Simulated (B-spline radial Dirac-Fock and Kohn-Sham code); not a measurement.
# How the binding energies of Es³⁺ add up

System: Es³⁺, configuration [Rn] 5f10; nuclear rms radius 5.8505 fm (A = 252).

Input of the calculation (task.json; shells as n, l, electrons):

```json
{"items": [{
  "Z": 99,
  "q": 3,
  "cfg": [[1, 0, 2], [2, 0, 2], [2, 1, 6], [3, 0, 2], [3, 1, 6], [3, 2, 10], [4, 0, 2], [4, 1, 6], [4, 2, 10], [4, 3, 14], [5, 0, 2], [5, 1, 6], [5, 2, 10], [5, 3, 10], [6, 0, 2], [6, 1, 6]],
  "A": 252,
  "rrms": 5.8505,
  "do": ["binding"]
}]}
```

Command: `python xray_run.py task.json out`

Calculated with an atomic code on a B-spline grid, using Dirac-Fock energy differences between relaxed states, corrected for Breit and QED terms. No correlation. Energies are counted from the vacuum level.

All terms are in eV, carry their sign (relaxation lowers the binding energy) and add up to the binding energy; ⟨r⟩ is the mean radius of the orbital in the initial state.

| subshell | −ε (Koopmans) | relaxation | Gaunt | retardation | self-energy | vacuum polarisation | binding energy | ⟨r⟩ (bohr) |
| --- | --- | --- | --- | --- | --- | --- | --- | --- |
| K (1s) | 139498.6 | -112.93 | -689.45 | 67.19 | -463.37 | 129.65 | 138429.7 | 0.012 |
| L1 (2s) | 27036.0 | -67.99 | -87.40 | 7.01 | -79.90 | 21.86 | 26829.5 | 0.050 |
| L2 (2p1/2) | 26116.2 | -74.41 | -146.27 | 12.98 | -10.18 | 3.38 | 25901.7 | 0.040 |
| L3 (2p3/2) | 20561.6 | -66.69 | -88.69 | 22.06 | -7.47 | -0.61 | 20420.2 | 0.052 |
| M1 (3s) | 7095.8 | -39.50 | -17.94 | 1.50 | -18.79 | 5.19 | 7026.3 | 0.131 |
| M2 (3p1/2) | 6675.2 | -41.32 | -29.69 | 2.10 | -2.92 | 0.89 | 6604.3 | 0.123 |
| M3 (3p3/2) | 5359.2 | -37.04 | -17.46 | 4.58 | -2.06 | -0.19 | 5307.0 | 0.143 |
| M4 (3d3/2) | 4708.7 | -41.07 | -13.19 | 1.34 | 1.09 | -0.22 | 4656.7 | 0.123 |
| M5 (3d5/2) | 4455.7 | -39.72 | -9.32 | 1.46 | 0.47 | -0.20 | 4408.3 | 0.129 |
| N1 (4s) | 1953.5 | -19.53 | -4.33 | 0.37 | -5.15 | 1.43 | 1926.3 | 0.284 |
| N2 (4p1/2) | 1758.1 | -19.80 | -7.24 | 0.48 | -0.71 | 0.24 | 1731.1 | 0.281 |
| N3 (4p3/2) | 1398.4 | -17.53 | -3.82 | 1.14 | -0.49 | -0.07 | 1377.6 | 0.318 |
| N4 (4d3/2) | 1090.6 | -17.98 | -2.31 | 0.19 | 0.33 | -0.07 | 1070.7 | 0.312 |
| N5 (4d5/2) | 1026.0 | -17.34 | -1.36 | 0.23 | 0.17 | -0.06 | 1007.6 | 0.323 |
| N6 (4f5/2) | 620.3 | -18.59 | -0.09 | -0.11 | 0.31 | -0.05 | 601.8 | 0.307 |
| N7 (4f7/2) | 602.7 | -18.22 | 0.35 | -0.10 | 0.24 | -0.05 | 584.9 | 0.312 |
| O1 (5s) | 486.7 | -8.45 | -1.02 | 0.08 | -1.35 | 0.38 | 476.3 | 0.582 |
| O2 (5p1/2) | 404.5 | -8.12 | -1.66 | 0.10 | -0.16 | 0.06 | 394.7 | 0.601 |
| O3 (5p3/2) | 313.0 | -6.76 | -0.78 | 0.26 | -0.10 | -0.02 | 305.6 | 0.678 |
| O4 (5d3/2) | 190.1 | -5.87 | -0.32 | 0.02 | 0.09 | -0.02 | 184.0 | 0.745 |
| O5 (5d5/2) | 176.1 | -5.47 | -0.12 | 0.03 | 0.06 | -0.02 | 170.6 | 0.773 |
| O6,7 (5f) | 41.44 | -3.05 | 0.14 | -0.03 | 0.05 | -0.01 | 38.55 | 1.093 |
| P1 (6s) | 98.37 | -1.59 | -0.19 | 0.01 | -0.28 | 0.08 | 96.40 | 1.284 |
| P2 (6p1/2) | 71.11 | -1.34 | -0.28 | 0.01 | -0.03 | 0.01 | 69.49 | 1.406 |
| P3 (6p3/2) | 54.84 | -0.82 | -0.11 | 0.04 | -0.01 | -0.01 | 53.94 | 1.641 |

For the deepest level, K (1s), the Breit terms make up -0.450 % of the binding energy, QED -0.241 % and orbital relaxation -0.082 %.

Spin-orbit splittings: 2p 5481.5 eV, 3p 1297.3 eV, 3d 248.3 eV, 4p 353.5 eV, 4d 63.13 eV, 4f 16.85 eV, 5p 89.14 eV, 5d 13.44 eV.

Going to the tabulated ground configuration of the next ion removes an electron from O6,7 (5f), computed at 38.55 eV. NIST lists 38.8 ± 0.4 eV as the ionisation energy of this species (semi-empirical), +0.25 eV from the computed value, within the stated uncertainty.
